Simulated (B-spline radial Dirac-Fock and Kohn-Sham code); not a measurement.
**Scattering functions of Dy⁴⁸⁺**

System: Dy⁴⁸⁺, [Ne] 3s2 3p6.

Input of the calculation (task.json; shells as n, l, electrons):

```json
{"items": [{
  "Z": 66,
  "q": 48,
  "cfg": [[1, 0, 2], [2, 0, 2], [2, 1, 6], [3, 0, 2], [3, 1, 6]],
  "A": 164,
  "rrms": 5.2218,
  "do": ["scatter"],
  "s": [0.0, 0.03, 0.04, 0.05, 0.07, 0.09, 0.11, 0.15, 0.19, 0.25, 0.32, 0.41, 0.54, 0.69, 0.9, 1.16, 1.5, 1.94, 2.51, 3.24, 4.19, 5.42, 7.01],
  "pz": [0, 0.1, 0.2, 0.3, 0.4, 0.5, 0.6, 0.8, 1.0, 1.2, 1.4, 1.6, 1.8, 2.0, 2.5, 3.0, 4.0, 5.0, 7.0, 10.0, 15.0, 20.0, 30.0, 40.0, 60.0, 100.0],
  "hv_scatter": [5000, 8047.8, 10000, 20000, 30000, 50000, 100000, 500000]
}]}
```

Run with: `python xray_run.py task.json out`

Model: Dirac-Fock densities. Program: a B-spline atomic structure program. f₀ is the Fourier transform of the spherical electron density, S the Waller-Hartree incoherent function, and s = sin θ/λ.

```
s (Å⁻¹)      f₀       S
      0  18.000   0.000
   0.03  17.997   0.004
   0.04  17.994   0.006
   0.05  17.991   0.010
   0.07  17.982   0.019
   0.09  17.971   0.032
   0.11  17.957   0.048
   0.15  17.920   0.089
   0.19  17.872   0.142
   0.25  17.779   0.244
   0.32  17.639   0.395
   0.41  17.414   0.639
   0.54  17.003   1.075
   0.69  16.417   1.680
    0.9  15.438   2.649
   1.16  14.063   3.934
    1.5  12.194   5.568
   1.94   9.993   7.406
   2.51   7.873   9.268
   3.24   6.288  10.982
   4.19   5.135  12.539
   5.42   3.915  14.005
   7.01   2.597  15.274
```

f₀ starts at the number of electrons, 18, and has fallen to half at s ≈ 2.21 Å⁻¹. The sum of ⟨r²⟩ over the electrons is 0.4856 bohr².
